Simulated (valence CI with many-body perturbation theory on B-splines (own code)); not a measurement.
**Rf³⁰⁺: calculated level list**

Calculated by configuration interaction combined with many-body perturbation theory (CI+MBPT): six valence electrons over a frozen Dirac-Fock core [Xe] 4f14, radial functions for each j: 7 s, 7 p, 8 d, 6 f, 4 g, 1 h, with the one-electron correlation potential Σ1 (screened to all orders), the two-electron term Σ2, the three-electron term Σ3, Breit, model QED; selected single and double excitations, second order for the rest, scaled by the run's own slope (own B-spline code, finite nucleus).

No measured spectrum was set against this ion. As an estimate, large intervals hold to a few tenths of a per cent, small ones and those within an open d or f shell to about a per cent. Not all symmetries were solved, so the list stops early. Among the levels kept, up to 490 cm⁻¹ of a level comes from second order outside the variational space, and about a tenth of that is noise between levels of different J, which matters for small intervals. Only levels of the ground parity were solved; by the run's estimate the other parity begins above the list, which can be wrong where configurations are misplaced.

Levels 1 to 7 of 7, with energies above the lowest level, (5d3/2^4 5d5/2^2) J=4. "Leading %" is the weight of the configuration and term that name the level; weights of strongly mixed levels are sums over their largest components and can fall short. In the jj column 3d3/2^4 stands for four electrons in 3d with j = 3/2. Lifetimes count E1, E2, E3, M1 and M2 decay at the calculated energies, and are blank where another channel may lead or the interval is too uncertain; long ones can be off by a factor of two.

```tsv
No.	Configuration	Term	J	E (cm⁻¹)	Leading %	Lifetime	g	Leading jj
1	5d⁶	³F	4	0.0	41		1.237	5d3/2^4 5d5/2^2 (98 %)
2	5d⁶	³P	2	16119	37	290 s	1.253	5d3/2^4 5d5/2^2 (98 %)
3	5d⁶	³P	0	57003	56	729 ms		5d3/2^4 5d5/2^2 (95 %)
4	5d⁶	⁵D	3	173830	59	7.44 μs	1.342	5d3/2^3 5d5/2^3 (98 %)
5	5d⁶	⁵D	4	177260	46	8.21 μs	1.189	5d3/2^3 5d5/2^3 (98 %)
6	5d⁶	⁵D	1	184330	44	6.50 μs	1.252	5d3/2^3 5d5/2^3 (98 %)
7	5d⁶	³G	5	196520	61	35.9 μs	1.134	5d3/2^3 5d5/2^3 (99 %)
```

The ionisation energy to 5d⁵ ²D5/2 of the next ion comes out as 937.21 eV (NIST: 936 ± 4 eV (theoretical)). All 7 levels together are meant to be complete up to 198580 cm⁻¹.

The calculation behind this needed 39 min (wall time) on one thread of Intel Xeon at 2.3 GHz. The host was shared with other jobs, which can slow a run.
